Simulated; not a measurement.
Reactions of `CCB(N)N`.

Computed with an electronic-structure code on PBE0-D4/def2-TZVP structures; ΔE is electronic, products minus reactants. CBS: MP2 limit from def2 TZ/QZ plus the TZ coupled-cluster correction, frozen cores. This one scheme is used for every species, atoms too. DFT in def2-TZVPP. No spin–orbit coupling; open shells (•) take unrestricted orbitals. Spin–orbit coupling would lower the free atoms: a little for B, C. def2 core potentials past Kr. Bonds to Sn, Zr are less sure, by a few kJ/mol each and by 10 to 20 or more in all where they break to atoms, as the def2 sets lack core-valence functions. One conformer a species, not always the lowest.

```tsv
reaction	CCSD/CBS(def2) (kJ/mol)	PBE-D4 (kJ/mol)	PBE0-D4 (kJ/mol)	CCSD(T)/CBS(def2) (kJ/mol)
`CCB(N)N` + H₂S → `NB(N)S` + `CC`	-60	-63	-64	-60
`CCB(N)N` + `CC(C)[O][Sn][Cl]` → `CC(C)OB(N)N` + `C[CH2][Sn][Cl]`	-2	12	0	3
`CCB(N)N` + H₂ → `NBN` + `CC`	-35	-31	-33	-31
`CCB(N)N` → `BNCCN`	210	204	209	208
`CCB(N)N` → `BN(C)CN`	235	223	230	231
`CCB(N)N` → `[CH2]` (triplet) + `CB(N)N`	413	429	421	424
`CCB(N)N` + `CC[O][Zr]([OH])([OH])[O]CC` → `CC[O][Zr]([OH])([O]CC)[O]CC` + `NBN`	62	55	58	61
`CCB(N)N` + H₂O → `NB(N)CO` + CH₄	45	35	39	46
`CCB(N)N` + H₂O → `NB(N)O` + `CC`	-108	-103	-106	-105
`CCB(N)N` → B• + 2 C• + 9 H• + 2 N•	5376	5566	5482	5443
```

Largest T1 diagnostic: 0.015, for `CC(C)[O][Sn][Cl]`.

Wall-clock times of runs on species here (2 to 27 atoms): PBE-D4/def2-TZVPP single point (19 runs), 0.1 to 18 s each on 2 to 11 threads, plus one NVIDIA H100 GPU for 4 of the runs; PBE0-D4/def2-TZVP vibrational analysis (13 runs), 0.15 s to 2.3 min each on 2 to 4 threads. They ran on various AMD EPYC and Arm Neoverse processors (where recorded). Some hosts and some GPUs were shared with other jobs. The program was a development build.
